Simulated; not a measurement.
Reactions of `C/C=C/C(C)C`.

Computed with an electronic-structure code on PBE0-D4/def2-TZVP structures; ΔE is electronic, products minus reactants. CCSD(T)/CBS is the MP2 limit (def2-TZVPP, def2-QZVPP) plus CCSD(T) − MP2 in def2-TZVPP, frozen cores. This one scheme is used for every species. Double bonds are as drawn, so ΔE can hold a change between cis and trans. Functionals use def2-TZVPP. Triplets are unrestricted, without spin–orbit coupling. def2 core potentials past Kr. For Br, Sn outer-core shells are correlated without core-valence functions, which leaves a few kJ/mol of doubt a bond. Scalar relativity is left out up to krypton. One conformer a species, not always the lowest.

| reaction | PBE0-D4 (eV) | MP2/CBS(def2) (eV) |
| --- | --- | --- |
| `C/C=C/C(C)C` → `CC/C=C/CC` | 0.03 | 0.06 |
| `C/C=C/C(C)C` + HCl → `C/C=C/Cl` + propane | 0.24 | 0.33 |
| `C/C=C/C(C)C` + `C[O][Sn]([OH])([O]C)[O]C` → `C[O][Sn]([O]C)([O]C)[O]C` + `C/C=C/CC` | 0.65 | 0.76 |
| `C/C=C/C(C)C` → `C=CC(C)C` + `[CH2]` (triplet) | 4.61 | 4.75 |
| `C/C=C/C(C)C` → `C/C=C/CCC` | 0.02 | 0.05 |
| `C/C=C/C(C)C` → `C/C=C/CC` + `[CH2]` (triplet) | 4.51 | 4.71 |
| `C/C=C/C(C)C` + H₂ → `C/C=C/CC` + CH₄ | -0.69 | -0.60 |
| `C/C=C/C(C)C` → `CC/C=C\CC` | 0.08 | 0.11 |
| `C/C=C/C(C)C` + `[F][AlH][NH][SiH3]` → `C[N]([SiH3])[AlH][F]` + `C/C=C/CC` | 0.50 | 0.58 |
| `C/C=C/C(C)C` + HBr → `C/C=C/Br` + propane | 0.21 | 0.25 |

Task: Give the CCSD(T)/CBS values in the same order. (Estimate.)

Result: The calculation gave: 0.05, 0.31, 0.69, 4.61, 0.04, 4.56, -0.65, 0.10, 0.55, 0.25 eV.

Largest T1 diagnostic: 0.014, for `C[O][Sn]([OH])([O]C)[O]C`.

Wall-clock times of runs on species here (2 to 21 atoms): PBE0-D4/def2-TZVPP single point (18 runs), 0.05 to 12 s each on 2 to 4 threads, plus one NVIDIA H100 GPU for 6 of the runs; CCSD(T)/def2-TZVPP single point (18 runs), 0.1 s to 17 min each on 2 to 4 threads, plus one NVIDIA H100 GPU for 7 of the runs. They ran on various AMD EPYC, Arm Neoverse and Intel Xeon processors (where recorded). Some hosts and some GPUs were shared, so the times are rough. The program was a development build.
